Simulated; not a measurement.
`[SiH3][CH2][AlH][Cl]` + H–F → `[F][AlH][CH2][SiH3]` + HCl  (ligand exchange at the Al–Cl bond)

Calculated with an electronic-structure code (gas phase, PBE0-D4/def2-TZVP geometries, no zero-point term in ΔE). CCSD(T)/CBS adds triple-zeta CCSD(T) − MP2 to the extrapolated MP2 energy (def2 sets, frozen cores). This one scheme is used for every species. Functionals use def2-TZVPP. B3LYP here is the variant with VWN-RPA as its local correlation; programs differ in this. HSE06 is defined as in plane-wave codes. Each species was taken in one conformer, which may not be the lowest.

```json
{"level": "LDA (SPW92)", "ΔE (kcal/mol)": "-4.8", "difference from CCSD(T)/CBS": "-0.5"}
{"level": "PBE-D4", "ΔE (kcal/mol)": "-4.2", "difference from CCSD(T)/CBS": "0.1"}
{"level": "revPBE-D4", "ΔE (kcal/mol)": "-3.7", "difference from CCSD(T)/CBS": "0.6"}
{"level": "BLYP-D4", "ΔE (kcal/mol)": "-6.3", "difference from CCSD(T)/CBS": "-2.0"}
{"level": "B97M-V", "ΔE (kcal/mol)": "-5.7", "difference from CCSD(T)/CBS": "-1.4"}
{"level": "PBE0-D4", "ΔE (kcal/mol)": "-3.3", "difference from CCSD(T)/CBS": "1.0"}
{"level": "B3LYP-D4", "ΔE (kcal/mol)": "-5.5", "difference from CCSD(T)/CBS": "-1.2"}
{"level": "r2SCANh-D4", "ΔE (kcal/mol)": "-4.5", "difference from CCSD(T)/CBS": "-0.2"}
{"level": "r2SCAN0-D4", "ΔE (kcal/mol)": "-4.0", "difference from CCSD(T)/CBS": "0.3"}
{"level": "BHLYP-D4", "ΔE (kcal/mol)": "-4.9", "difference from CCSD(T)/CBS": "-0.6"}
{"level": "CAM-B3LYP-D4", "ΔE (kcal/mol)": "-6.5", "difference from CCSD(T)/CBS": "-2.2"}
{"level": "ωB97X-V", "ΔE (kcal/mol)": "-5.2", "difference from CCSD(T)/CBS": "-0.9"}
{"level": "ωB97M-V", "ΔE (kcal/mol)": "-5.0", "difference from CCSD(T)/CBS": "-0.7"}
{"level": "B2PLYP", "ΔE (kcal/mol)": "-6.1", "difference from CCSD(T)/CBS": "-1.8"}
{"level": "PBE-QIDH", "ΔE (kcal/mol)": "-3.6", "difference from CCSD(T)/CBS": "0.7"}
{"level": "revPBE", "ΔE (kcal/mol)": "-5.0", "difference from CCSD(T)/CBS": "-0.7"}
{"level": "BLYP", "ΔE (kcal/mol)": "-7.8", "difference from CCSD(T)/CBS": "-3.5"}
{"level": "r2SCAN", "ΔE (kcal/mol)": "-5.1", "difference from CCSD(T)/CBS": "-0.8"}
{"level": "PBE0", "ΔE (kcal/mol)": "-4.0", "difference from CCSD(T)/CBS": "0.3"}
{"level": "B3LYP", "ΔE (kcal/mol)": "-6.8", "difference from CCSD(T)/CBS": "-2.5"}
{"level": "r2SCANh", "ΔE (kcal/mol)": "-4.8", "difference from CCSD(T)/CBS": "-0.5"}
{"level": "r2SCAN0", "ΔE (kcal/mol)": "-4.3", "difference from CCSD(T)/CBS": "0.0"}
{"level": "HSE06", "ΔE (kcal/mol)": "-3.8", "difference from CCSD(T)/CBS": "0.5"}
{"level": "BHLYP", "ΔE (kcal/mol)": "-6.2", "difference from CCSD(T)/CBS": "-1.9"}
{"level": "CAM-B3LYP", "ΔE (kcal/mol)": "-7.3", "difference from CCSD(T)/CBS": "-3.0"}
{"level": "LC-ωPBE", "ΔE (kcal/mol)": "-5.5", "difference from CCSD(T)/CBS": "-1.2"}
{"level": "RPA@PBE/def2-TZVPP", "ΔE (kcal/mol)": "-6.1", "difference from CCSD(T)/CBS": "-1.8"}
{"level": "MP2/def2-SVP", "ΔE (kcal/mol)": "-6.1", "difference from CCSD(T)/CBS": "-1.8"}
{"level": "CCSD/def2-SVP", "ΔE (kcal/mol)": "-6.5", "difference from CCSD(T)/CBS": "-2.2"}
{"level": "CCSD(T)/def2-SVP", "ΔE (kcal/mol)": "-6.4", "difference from CCSD(T)/CBS": "-2.1"}
{"level": "HF/def2-TZVPP", "ΔE (kcal/mol)": "-5.3", "difference from CCSD(T)/CBS": "-1.0"}
{"level": "MP2/def2-TZVPP", "ΔE (kcal/mol)": "-4.3", "difference from CCSD(T)/CBS": "0.0"}
{"level": "CCSD/def2-TZVPP", "ΔE (kcal/mol)": "-5.3", "difference from CCSD(T)/CBS": "-1.0"}
{"level": "CCSD(T)/def2-TZVPP", "ΔE (kcal/mol)": "-5.0", "difference from CCSD(T)/CBS": "-0.7"}
{"level": "HF/def2-QZVPP", "ΔE (kcal/mol)": "-5.9", "difference from CCSD(T)/CBS": "-1.6"}
{"level": "MP2/def2-QZVPP", "ΔE (kcal/mol)": "-4.0", "difference from CCSD(T)/CBS": "0.3"}
{"level": "SCS-MP2/def2-QZVPP", "ΔE (kcal/mol)": "-5.1", "difference from CCSD(T)/CBS": "-0.8"}
{"level": "HF/CBS(def2)", "ΔE (kcal/mol)": "-5.9", "difference from CCSD(T)/CBS": "-1.6"}
{"level": "MP2/CBS(def2)", "ΔE (kcal/mol)": "-3.6", "difference from CCSD(T)/CBS": "0.7"}
{"level": "CCSD/CBS(def2)", "ΔE (kcal/mol)": "-4.6", "difference from CCSD(T)/CBS": "-0.3"}
{"level": "CCSD(T)/CBS", "ΔE (kcal/mol)": "-4.3", "difference from CCSD(T)/CBS": "0"}
```

Largest T1 diagnostic among the species: 0.012.

At CCSD(T), def2-SVP lies −2.1 kcal/mol from the extrapolated value and def2-TZVPP −0.7 kcal/mol. From r2SCAN to r2SCAN0 (25 % exact exchange), in def2-TZVPP and without D4, ΔE moves by +0.9 kcal/mol.

CCSD(T)/CBS has its own doubt, a few kJ/mol and more with outer-core shells, so smaller differences from it don't rank the levels.

Wall times of runs on species here (2 to 10 atoms): CCSD(T)/def2-QZVPP single point (2 runs), 0.75 to 0.95 s each; PBE-D4/def2-TZVPP single point (4 runs), 0.2 to 7 s each; CAM-B3LYP-D4/def2-TZVPP single point (4 runs), 0.2 to 10 s each; LC-wPBE/def2-TZVPP single point (2 runs), 3.7 to 7 s each; wB97M-V/def2-TZVPP single point (4 runs), 0.55 to 27 s each; PBE0-D4/def2-TZVP vibrational analysis (4 runs), 1.2 s to 5.2 min each. They ran on 2 threads of Arm Neoverse V1 or Intel Xeon Platinum 8259CL (where recorded). Some hosts were shared, so the times are rough. The program was a development build.
